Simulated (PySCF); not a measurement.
Predicted microwave data (PBE0-D3(BJ)/def2-SVP geometry optimisation, gas phase in PySCF) for one isomer of C9H12N2:

- Rotational constants: A = 2232, B = 628.6, C = 561.0 MHz
- Dipole components: |μa| = 1.42 D, |μb| = 0.03 D, |μc| = 0.43 D
- Inertial defect: -129.54 u·Å²
- κ: -0.92

Task: Which candidate fits, each taken in the one conformer that was computed?
A. `[CH2:1]=[N:2][c:3]1[cH:4][cH:5][c:6]([N:7]([CH3:8])[CH3:9])[cH:10][cH:11]1` with C1–N2–C3–C4 151°
B. `[CH3:1]/[N:2]=[CH:3]\[CH:4]=[C:5]1\[CH2:6][CH2:7][C@@H:8]([C:9]#[N:10])[CH2:11]1` with N2–C3–C4–C5 -179°, C4–C5–C6–C7 -163°, C5–C6–C7–C8 -35°, C6–C7–C8–C9 -80°, C7–C8–C11–C5 -30°
C. `[CH:1]#[C:2][c:3]1[cH:4][c:5]([CH2:6][CH2:7][CH3:8])[n:9][n:10]1[CH3:11]` with C4–C5–C6–C7 73°, C5–C6–C7–C8 64°
D. `[CH3:1][N:2]([CH3:3])[C@H:4]1[CH:5]=[CH:6][C@H:7]([C:8]#[N:9])[CH:10]=[CH:11]1` with C1–N2–C4–C5 158°

Result: C. It is C#Cc1cc(CCC)nn1C, a near-prolate asymmetric top, point group C1. The candidates at the same level (rigid rotor, commonest isotopes):

| SMILES | A (MHz) | B (MHz) | C (MHz) | μa (D) | μb (D) | μc (D) | Δ (u·Å²) | point group | rotor |
| --- | --- | --- | --- | --- | --- | --- | --- | --- | --- |
| C/N=C\C=C1\CC[C@@H](C#N)C1 | 2528 | 499.4 | 469.9 | 0.06 | 3.79 | 1.52 | -136.42 | C1 | near-prolate asymmetric top |
| C#Cc1cc(CCC)nn1C | 2232 | 628.6 | 561.0 | 1.42 | 0.03 | 0.43 | -129.54 | C1 | near-prolate asymmetric top |
| C=Nc1ccc(N(C)C)cc1 | 3240 | 592.7 | 507.6 | 3.05 | 1.28 | 0.69 | -13.15 | C1 | near-prolate asymmetric top |
| CN(C)[C@H]1C=C[C@H](C#N)C=C1 | 2945 | 608.9 | 579.3 | 3.91 | 0.12 | 1.54 | -129.18 | C1 | near-prolate asymmetric top |

`C/N=C\C=C1\CC[C@@H](C#N)C1` has B 21 % too low; `C=Nc1ccc(N(C)C)cc1` has A 45 % too high; `CN(C)[C@H]1C=C[C@H](C#N)C=C1` has A 32 % too high. No structure here is proved a minimum.

Cost: 4 timed runs behind this (PBE0-D3(BJ)/def2-SVP geometry optimisation; inputs of 23 atoms) needed 2.8 to 13 min of wall time each, on 1 to 2 threads of Intel Xeon Platinum 8259CL (where recorded). Some hosts were shared with other jobs.
